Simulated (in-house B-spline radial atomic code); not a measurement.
Ionisation energies along the 76-electron series, configuration [Xe] 4f14 5d8, as differences of self-consistent energies. NIST's values go from ground level to ground level; the uncertainty of those that are theory runs from under 0.1 % in few-electron ions to several per cent in heavy many-electron ones. Computed with an all-electron radial atomic-structure program (B-spline basis): non-relativistic Hartree-Fock, average of the configuration, point nuclei.

This level leaves out relativity, spin-orbit splitting included, which matters for heavy ions.

```json
{"ion": "Rn10+", "configuration after": "[Xe] 4f14 5d7", "ionisation energy (eV)": "201.0", "IE/(q+1)² (eV)": "1.6611", "-ε less Coulomb ΔSCF (eV)": "1.0153", "tabulated value (eV)": "195", "tabulated kind": "tabulated theory", "computed minus tabulated (eV)": "6.0"}
{"ion": "Fr11+", "configuration after": "[Xe] 4f14 5d7", "ionisation energy (eV)": "228.2", "IE/(q+1)² (eV)": "1.585", "-ε less Coulomb ΔSCF (eV)": "1.0057", "tabulated value (eV)": "222.1", "tabulated kind": "tabulated theory", "computed minus tabulated (eV)": "6.1"}
{"ion": "Ra12+", "configuration after": "[Xe] 4f14 5d7", "ionisation energy (eV)": "256.7", "IE/(q+1)² (eV)": "1.5192", "-ε less Coulomb ΔSCF (eV)": "0.99804", "tabulated value (eV)": "250", "tabulated kind": "tabulated theory", "computed minus tabulated (eV)": "6.7"}
{"ion": "Ac13+", "configuration after": "[Xe] 4f14 5d7", "ionisation energy (eV)": "286.5", "IE/(q+1)² (eV)": "1.4616", "-ε less Coulomb ΔSCF (eV)": "0.99181", "tabulated value (eV)": "279", "tabulated kind": "tabulated theory", "computed minus tabulated (eV)": "7.5"}
{"ion": "Th14+", "configuration after": "[Xe] 4f14 5d7", "ionisation energy (eV)": "317.4", "IE/(q+1)² (eV)": "1.4108", "-ε less Coulomb ΔSCF (eV)": "0.98677", "tabulated value (eV)": "310", "tabulated kind": "tabulated theory", "computed minus tabulated (eV)": "7.4"}
{"ion": "Pa15+", "configuration after": "[Xe] 4f14 5d7", "ionisation energy (eV)": "349.6", "IE/(q+1)² (eV)": "1.3656", "-ε less Coulomb ΔSCF (eV)": "0.98273", "tabulated value (eV)": "342", "tabulated kind": "tabulated theory", "computed minus tabulated (eV)": "7.6"}
{"ion": "U16+", "configuration after": "[Xe] 4f14 5d7", "ionisation energy (eV)": "382.9", "IE/(q+1)² (eV)": "1.325", "-ε less Coulomb ΔSCF (eV)": "0.9795", "tabulated value (eV)": "375", "tabulated kind": "tabulated theory", "computed minus tabulated (eV)": "7.9"}
{"ion": "Np17+", "configuration after": "[Xe] 4f14 5d7", "ionisation energy (eV)": "417.5", "IE/(q+1)² (eV)": "1.2885", "-ε less Coulomb ΔSCF (eV)": "0.97696", "tabulated value (eV)": "408", "tabulated kind": "tabulated theory", "computed minus tabulated (eV)": "9.5"}
{"ion": "Pu18+", "configuration after": "[Xe] 4f14 5d7", "ionisation energy (eV)": "453.2", "IE/(q+1)² (eV)": "1.2554", "-ε less Coulomb ΔSCF (eV)": "0.97501", "tabulated value (eV)": "444", "tabulated kind": "tabulated theory", "computed minus tabulated (eV)": "9.2"}
{"ion": "Am19+", "configuration after": "[Xe] 4f14 5d7", "ionisation energy (eV)": "490.1", "IE/(q+1)² (eV)": "1.2253", "-ε less Coulomb ΔSCF (eV)": "0.97355", "tabulated value (eV)": "481", "tabulated kind": "tabulated theory", "computed minus tabulated (eV)": "9.1"}
{"ion": "Cm20+", "configuration after": "[Xe] 4f14 5d7", "ionisation energy (eV)": "528.2", "IE/(q+1)² (eV)": "1.1977", "-ε less Coulomb ΔSCF (eV)": "0.97251", "tabulated value (eV)": "518", "tabulated kind": "tabulated theory", "computed minus tabulated (eV)": "10.2"}
{"ion": "Bk21+", "configuration after": "[Xe] 4f14 5d7", "ionisation energy (eV)": "567.4", "IE/(q+1)² (eV)": "1.1723", "-ε less Coulomb ΔSCF (eV)": "0.97183", "tabulated value (eV)": "557", "tabulated kind": "tabulated theory", "computed minus tabulated (eV)": "10.4"}
{"ion": "Cf22+", "configuration after": "[Xe] 4f14 5d7", "ionisation energy (eV)": "607.8", "IE/(q+1)² (eV)": "1.1489", "-ε less Coulomb ΔSCF (eV)": "0.97146", "tabulated value (eV)": "597", "tabulated kind": "tabulated theory", "computed minus tabulated (eV)": "10.8"}
{"ion": "Es23+", "configuration after": "[Xe] 4f14 5d7", "ionisation energy (eV)": "649.3", "IE/(q+1)² (eV)": "1.1273", "-ε less Coulomb ΔSCF (eV)": "0.97136", "tabulated value (eV)": "638", "tabulated kind": "tabulated theory", "computed minus tabulated (eV)": "11.3"}
{"ion": "Fm24+", "configuration after": "[Xe] 4f14 5d7", "ionisation energy (eV)": "692.0", "IE/(q+1)² (eV)": "1.1072", "-ε less Coulomb ΔSCF (eV)": "0.97149", "tabulated value (eV)": "680", "tabulated kind": "tabulated theory", "computed minus tabulated (eV)": "12.0"}
{"ion": "Md25+", "configuration after": "[Xe] 4f14 5d7", "ionisation energy (eV)": "735.8", "IE/(q+1)² (eV)": "1.0885", "-ε less Coulomb ΔSCF (eV)": "0.97182", "tabulated value (eV)": "723", "tabulated kind": "tabulated theory", "computed minus tabulated (eV)": "12.8"}
{"ion": "No26+", "configuration after": "[Xe] 4f14 5d7", "ionisation energy (eV)": "780.8", "IE/(q+1)² (eV)": "1.0711", "-ε less Coulomb ΔSCF (eV)": "0.97232", "tabulated value (eV)": "768", "tabulated kind": "tabulated theory", "computed minus tabulated (eV)": "12.8"}
{"ion": "Lr27+", "configuration after": "[Xe] 4f14 5d7", "ionisation energy (eV)": "826.9", "IE/(q+1)² (eV)": "1.0547", "-ε less Coulomb ΔSCF (eV)": "0.97297", "tabulated value (eV)": "814", "tabulated kind": "tabulated theory", "computed minus tabulated (eV)": "12.9"}
{"ion": "Rf28+", "configuration after": "[Xe] 4f14 5d7", "ionisation energy (eV)": "874.2", "IE/(q+1)² (eV)": "1.0394", "-ε less Coulomb ΔSCF (eV)": "0.97376", "tabulated value (eV)": "860", "tabulated kind": "tabulated theory", "computed minus tabulated (eV)": "14.2"}
{"ion": "Db29+", "configuration after": "[Xe] 4f14 5d7", "ionisation energy (eV)": "922.5", "IE/(q+1)² (eV)": "1.025", "-ε less Coulomb ΔSCF (eV)": "0.97466", "tabulated value (eV)": "908", "tabulated kind": "tabulated theory", "computed minus tabulated (eV)": "14.5"}
{"ion": "Sg30+", "configuration after": "[Xe] 4f14 5d7", "ionisation energy (eV)": "972.0", "IE/(q+1)² (eV)": "1.0115", "-ε less Coulomb ΔSCF (eV)": "0.97565", "tabulated value (eV)": "958", "tabulated kind": "tabulated theory", "computed minus tabulated (eV)": "14.0"}
{"ion": "Bh31+", "configuration after": "[Xe] 4f14 5d7", "ionisation energy (eV)": "1022.7", "IE/(q+1)² (eV)": "0.9987", "-ε less Coulomb ΔSCF (eV)": "0.97674", "tabulated value (eV)": "1008", "tabulated kind": "tabulated theory", "computed minus tabulated (eV)": "14.7"}
{"ion": "Hs32+", "configuration after": "[Xe] 4f14 5d7", "ionisation energy (eV)": "1074.4", "IE/(q+1)² (eV)": "0.98662", "-ε less Coulomb ΔSCF (eV)": "0.97789", "tabulated value (eV)": "1060", "tabulated kind": "tabulated theory", "computed minus tabulated (eV)": "14.4"}
```

Cost: 46 timed runs behind this took 0.07 to 0.19 s of wall time each (median 0.12 s), on one thread (processor not recorded).
